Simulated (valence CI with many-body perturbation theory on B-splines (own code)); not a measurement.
The numbers below are computed, except where a source is named.
**Pa50+: what the settings do**

Level of theory: relativistic CI+MBPT: five valence electrons over a frozen Dirac-Fock core [Kr], radial functions for each j: 6 s, 6 p, 5 d, 5 f, 1 g, with the one-electron correlation potential Σ1, the two-electron term Σ2, the three-electron term Σ3, Breit, model QED; selected CI, second order for the rest, scaled by the run's own slope (own B-spline code, finite nucleus).

The last digits are not significant, and no measured levels were compared; by estimate large intervals hold to a few tenths of a per cent, small ones and those within an open d or f shell to about a per cent. Only levels of the ground parity were solved; by the run's estimate the other parity begins above the list, which can be wrong where configurations are misplaced.

The reference run has the lowest level (4d3/2^4 4d5/2) J=5/2 and an ionisation energy of 2838.42 eV. Its largest variational space holds 9999 state functions.

Levels are named by their leading jj configuration (3d3/2^4 stands for four electrons in 3d with j = 3/2), which in mixed levels can hold well under half, so a name can repeat and another be missing. Letters in brackets count levels of one name in rising energy.

Changed runs:
A. scale of Σ1 1 → 0
B. size limit of the variational space 10000 → 1500; highest l with Σ1, explicit Σ2 and valence Breit (higher l get mean screening factors) 3 → 2
C. highest l in the core sums 6 → 5
D. box radius (bohr) 2.928 → 0.26 (bad on purpose)

Excitation energies of the reference run in cm⁻¹, and shifts in cm⁻¹:

```csv
Level,Reference,A,B,C
(4d3/2^3 4d5/2^2) J=5/2 [a],378635,-1329,-191,+5.6
(4d3/2^3 4d5/2^2) J=7/2 [a],427076,-1322,+194,+10
(4d3/2^3 4d5/2^2) J=3/2 [a],434204,-1325,+287,+9.0
(4d3/2^3 4d5/2^2) J=11/2,437356,-1334,+318,+22
(4d3/2^3 4d5/2^2) J=9/2,457726,-1338,+366,+11
(4d3/2^3 4d5/2^2) J=5/2 [b],473220,-1339,+446,+8.1
(4d3/2^3 4d5/2^2) J=7/2 [b],490158,-1340,+555,+10
(4d3/2^3 4d5/2^2) J=1/2,490297,-1362,+202,+4.6
(4d3/2^3 4d5/2^2) J=3/2 [b],566268,-1358,+1580,+14
(4d3/2^2 4d5/2^3) J=5/2 [a],800285,-2633,+67,+20
(4d3/2^2 4d5/2^3) J=7/2 [a],838817,-2652,+238,+20
(4d3/2^2 4d5/2^3) J=11/2,844932,-2662,+366,+33
Ionisation energy (eV),2838.42,-2.83,-0.17,+0.06
```

Run D: It gave no result. The program said: "index 2 is out of bounds for axis 1 with size 2".

Time and hardware: 5 timed runs behind this (1 unconverged or failed) lasted 0.2 to 30 s of wall time each (median 28 s), on one thread of AMD EPYC 9R45 (Zen 5). The hosts were shared with other jobs.
